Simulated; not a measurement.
**Abstraction of H: SiH(SiH3)F2 + BH2O → SiH(SiH2)F2 + BH2(OH)**

Species: SiH(SiH3)F2, singlet; BH2O `B[O]`, doublet; SiH(SiH2)F2, doublet; BH2(OH), singlet. A radical takes H: the energy is the difference in strength between the Si–H bond broken and the O–H bond made.

Shapes, held fixed at every level: PBE0-D4/def2-TZVP. Flexible molecules stand in one conformer, not always the lowest. Programs: an electronic-structure code. The zero-point and thermal change to 298 K, harmonic and unscaled (PBE0-D4/def2-TZVP), is +15.4 kJ/mol.

| level | kind | ΔH(298 K) (kJ/mol) | less CCSD(T)/CBS estimate | core time (sum over the molecules) |
| --- | --- | --- | --- | --- |
| MP2/def2-TZVPP | perturbation theory | -95.7 | -39.2 | – |
| PBE-D4/def2-TZVPP | GGA | -32.7 | +23.8 | 22 s |
| B3LYP-D4/def2-TZVPP | global hybrid | -32.5 | +24.0 | 35 s |
| BHLYP-D4/def2-TZVPP | global hybrid | -36.3 | +20.2 | 28 s |
| PBE0-D4/def2-TZVPP | global hybrid | -45.1 | +11.4 | 27 s |
| B2PLYP/def2-TZVPP | double hybrid | -48.1 | +8.4 | 42 s |
| CCSD(T)/def2-TZVPP | coupled cluster or CI | -52.6 | +3.9 | 17 min |
| CCSD(T)/CBS estimate | coupled cluster or CI | -56.5 | 0.0 | 21 min |

The highest level, CCSD(T)/CBS estimate, gives ΔH(298 K) = -56.5 kJ/mol; the levels span -95.7 to -32.5. The column of differences is taken from that level and isn't an error. No measured value is set beside it here. T1 is large for BH2O (0.040), so single-reference values are less sure there. Open shells run unrestricted. The CBS estimate extrapolates MP2 from def2-TZVPP and def2-QZVPP and adds CCSD(T) − MP2 in the triple-zeta set, cores frozen. Core time is wall time times threads, on shared x86 and Arm servers, and rough.

Timing: 28 of the runs behind this (inputs of 4 to 8 atoms) needed 0.65 s to 2.3 min of wall time each (median 3.2 s), on 2 threads of AMD EPYC 7R13 (where recorded), plus one NVIDIA H100 GPU for one of the runs. For example: PBE-D4/def2-TZVPP single point (4 runs), 0.65 to 6.5 s each on 2 threads; PBE0-D4/def2-TZVP vibrational analysis (4 runs), 8.5 s to 2.3 min each on 2 threads. Each time covers all that its run computed. Some hosts and some GPUs were shared with other jobs. The program was a development build.
